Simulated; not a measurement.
`BB(N)O` + `OC[SiH2]Cl` → `BOC[SiH2]Cl` + `NBO`  (cleavage of the B–B bond)

Isolated molecules relaxed with PBE0-D4/def2-TZVP; ΔE leaves out vibrations. CCSD(T)/CBS is the MP2 limit (def2-TZVPP, def2-QZVPP) plus CCSD(T) − MP2 in def2-TZVPP, frozen cores. This one scheme is used for every species. DFT in def2-TZVPP. Each species was taken in one conformer, which may not be the lowest.

`BB(N)O`:

Cartesian coordinates in Å:
```
B 0.934 -0.941 0.486
B -0.040 0.285 -0.191
N -1.398 0.380 0.150
O 0.425 1.205 -1.110
H 0.806 -1.317 1.619
H 1.791 -1.495 -0.148
H -1.822 -0.186 0.861
H -2.026 1.030 -0.295
H 1.331 1.038 -1.372
```

`OC[SiH2]Cl`:

Z-matrix (Å, degrees):
```
C
Si 1 1.882
O 1 1.416 2 112.1
H 1 1.100 2 110.1 3 -125.4
H 1 1.095 2 109.0 3 118.1
Cl 2 2.067 1 106.0 3 53.7
H 2 1.484 1 112.1 3 171.6
H 2 1.481 1 112.1 3 -63.0
H 3 0.962 1 108.3 2 -54.5
```

`BOC[SiH2]Cl`:

Cartesian coordinates in Å:
```
B -0.806 0.443 -1.909
O -0.771 -0.394 -0.859
C -0.571 0.067 0.473
Si 1.098 -0.563 1.079
Cl 1.354 0.085 3.013
H -0.691 1.627 -1.738
H -0.955 -0.054 -2.986
H -1.376 -0.327 1.100
H -0.611 1.161 0.520
H 2.184 -0.002 0.241
H 1.143 -2.043 1.066
```

`NBO`:

Z-matrix (Å, degrees):
```
N
B 1 1.397
H 1 1.003 2 122.7
H 1 1.006 2 122.6 3 -180.0
O 2 1.371 1 118.7 3 -180.0
H 2 1.202 1 119.9 3 -0.0
H 5 0.957 2 112.5 1 -180.0
```

| species | PBE-D4 energy (Eh) |
| --- | --- |
| `BB(N)O` | -182.57724 |
| `OC[SiH2]Cl` | -865.67071 |
| `BOC[SiH2]Cl` | -891.11138 |
| `NBO` | -157.20396 |

Task: Work out ΔE.

Result: ΔE = (-891.11138) + (-157.20396) − (-182.57724) − (-865.67071) = -0.06739 Eh = -42.3 kcal/mol. CCSD(T)/CBS gives -43.9 kcal/mol.

Largest T1 diagnostic among the species: 0.013.

Wall-clock times of runs on species here (7 to 11 atoms): PBE-D4/def2-TZVPP single point (4 runs), 1.5 to 3.5 s each on 2 to 4 threads; CCSD(T)/def2-QZVPP single point, 6.5 s on one NVIDIA H100 GPU, with 2 threads; PBE0-D4/def2-TZVP relaxation (4 runs), 15 to 52 s each on 2 to 4 threads; PBE0-D4/def2-TZVP vibrational analysis (3 runs), 62 s to 2.5 min each on 2 threads. They ran on various Arm Neoverse and Intel Xeon processors (where recorded). Some hosts and some GPUs were shared with other jobs. The program was a development build.
